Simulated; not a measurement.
Cu(CNMe)H (C₂H₄CuN), relaxed as a singlet with RKS PBE0-D4/def2-SVP, starting from the GFN2-xTB geometry. Force threshold 0.02 eV/Å.

Another isomer (singlet) lies 0.68 eV lower at PBE0-D4/def2-TZVP; other spin states weren't run for this one.

Start:

Cartesian coordinates in Å:
```
C -0.918 0.007 0.094
C 1.623 -0.004 -0.169
Cu -2.710 0.007 0.283
N 0.243 -0.004 -0.021
H 1.877 -0.164 -1.219
H 2.054 -0.805 0.435
H 2.025 0.957 0.160
H -4.194 0.006 0.437
```

Question: Estimate the energy that the relaxation releases and the steps that it takes.

Answer: 4.4 kJ/mol, in 4 steps; 20 s on 2 threads of Arm Neoverse N1 on a shared host. No frequencies were taken in this run, so the end may be a saddle point.

Question: Does the start keep its bonding and symmetry?

Answer: By distances, no bond broke or formed. The bond that changes most is C1–Cu3, from 1.80 to 1.86 Å (atoms count from 1). Point group C3v at the start, C3v at the end, both within 0.05 Å.

Question: Predict the relaxed structure.

Answer: 
Cartesian coordinates in Å:
```
C -0.912 0.005 0.094
C 1.646 -0.004 -0.171
Cu -2.759 0.007 0.287
N 0.249 -0.003 -0.023
H 1.912 -0.164 -1.226
H 2.088 -0.808 0.435
H 2.060 0.961 0.158
H -4.285 0.006 0.447
```
Bond lengths: 2 × C–N 1.17 to 1.41 Å; 1 × C–Cu 1.86 Å; 3 × C–H 1.10 Å; 1 × Cu–H 1.53 Å.
